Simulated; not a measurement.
The structure below was handed to an optimiser as a first guess. TaF5, start shape: pentagonal planar.

```xyz
6

Ta     0.0000     0.0000     0.0000
F      2.3599     0.0000     0.0000
F      0.7292     2.2444     0.0000
F     -1.9092     1.3871     0.0000
F     -1.9092    -1.3871     0.0000
F      0.7292    -2.2444     0.0000
```
Charge 0, spin multiplicity 1.

Calculation: B3LYP (VWN5)/def2-TZVP with def2 ECPs, restricted.

After 6 energy evaluations the energy has fallen by 763.4 kJ/mol and the intended bonds are there, in a shape that is pentagonal planar. The end point (D5h): saddle of order 2, 257i, 257i cm⁻¹. The lowest imaginary mode moves mainly F4, F5, F6, F3. The symmetry of the start probably held the run here.
Displaced along the imaginary mode, the structure relaxes by a further 486.5 kJ/mol and now the bonds are those of the previous point, in a shape that is trigonal bipyramidal (now against before: F–Ta 1.86/1.89 against 1.92 Å; sorted bond angles differing by up to 54°). The end point (D3h): minimum.

Final distances Ta1–F2 1.859 Å, Ta1–F3 1.887 Å, Ta1–F4 1.858 Å, Ta1–F5 1.858 Å, Ta1–F6 1.887 Å; angles at Ta1 90, 90, 90, 90, 90, 90, 120, 120, 120, 180°.

Spin–orbit coupling is left out, which matters for heavy atoms. Bonds are judged by distance (1.2 times the sum of covalent radii, 1.32 for bridging hydrogen, 1.5 where pieces are held stiffly; atoms across a flat four-ring of two O, N, S or halogen bridges, and doubly bridged s-block atoms, are not joined).
